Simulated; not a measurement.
Input (RI-MP2/cc-pV(Q+d)Z):
A basis named .json is the Basis Set Exchange file of that set.

Input:
```yaml
crystal:
  periodic: [false, false, false]
  atoms:
    - {symbol: S, position_ang: [1.57541670, -0.83814686, 0.86869948]}
    - {symbol: Si, position_ang: [-0.12300526, 0.38221234, 0.38795401]}
    - {symbol: S, position_ang: [-1.70782603, -1.05163224, 0.19421035]}
    - {symbol: Cl, position_ang: [0.23890025, 1.46655800, -1.35891807]}
    - {symbol: H, position_ang: [2.46027916, 0.07791933, 0.43799200]}
    - {symbol: H, position_ang: [-2.68096032, -0.12391279, 0.22570182]}
basis:
  gaussian:
    orbitals: cc-pV_Q+d_Z.json
    fitting: {mean_field: def2-universal-jkfit, correlation: cc-pVQZ-RIFIT.json}
magnetization: {spin_polarized: true, initial_magnetization: 1}
correlation: {method: mp2, electrons: outside_noble_gas}
```

End of the output:

```
integrals: 0.53 GiB planned
548 factors; integrals over basis functions are off by at most 5.6e0 eV
742 factors; integrals over basis functions are off by at most 7.5e-1 eV
1.21 GiB of device memory are held for the factors and their scratch space
mean field: 1.59 GiB planned
mean field evaluation 1: about -42035.0173 eV, gradient 1.4e1 eV
mean field evaluation 2: about -42036.5392 eV, gradient 7.0e0 eV
mean field evaluation 4: about -42036.9920 eV, gradient 8.8e-1 eV
mean field evaluation 8: about -42037.0110 eV, gradient 1.9e-6 eV
mean field -42037.01101251 eV, -1544.8316610004 hartree, gradient 1.9e-6 eV, S^2 0.760087; 0 other end points of the search recorded, 0 dependent functions left out
20 core orbitals not correlated
reference -42037.01101251 eV, -1544.8316610004 hartree; 13, 12 occupied and 283, 284 virtual orbitals, 742 factors
second order -18.94827792 eV of doubles, -0.00000000 eV of singles
Total energy: -42055.95929043 eV, -1545.5279973703 hartree
```
